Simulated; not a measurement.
Isomers of C2H8B8²⁻ (singlet), relaxed with PBE-D4/def2-SVPD; total energies from the program at r2SCAN0-D4/def2-TZVPD.

```json
{"isomer": "A", "description": "[closo-3-(CCH)B8H7]2- (C2H8B8²⁻)", "energy (Eh)": "-279.72973"}
{"isomer": "B", "description": "[closo-1-(CCH)B8H7]2- (C2H8B8²⁻)", "energy (Eh)": "-279.73443"}
```

A multiply charged anion in the gas phase is held together partly by the finite basis.

A: The highest occupied level of the charge -2 singlet lies above zero (up to 2.74 eV). The electron is either unbound and held by the finite basis, or the level is raised by self-interaction error. B: The highest occupied level of the charge -2 singlet lies above zero (up to 2.73 eV). The electron is either unbound and held by the finite basis, or the level is raised by self-interaction error.

Task: Work out the relative energies (1 Eh = 2625.5 kJ/mol) and the Boltzmann populations at 800 K from electronic energies alone (R = 8.314 J/mol/K).

Result: ΔE: A 12.3, B 0.0 kJ/mol. RT = 6.65 kJ/mol. Factors exp(−ΔE/RT): A 0.157, B 1; sum 1.157. Populations: A 13.6 %, B 86.4 %. Zero-point energy, vibrational entropy and symmetry numbers are left out and can shift these; an error of 4 kJ/mol changes a ratio by a factor of 1.8. Over the other density-functional and correlated levels in def2 sets, the gap between B and A ranges from 8 to 14 kJ/mol.

Time and hardware: two timed runs behind this (r2SCAN0-D4/def2-TZVPD single point; inputs of 18 atoms) took 8.5 s of wall time each, on 4 threads of AMD EPYC 9R45. Launch command: `dft run in.yaml --threads 4 --pin off --events-out ev --progress --plain --max-ram 8704MiB`. The hosts were shared, and the program was a development build.
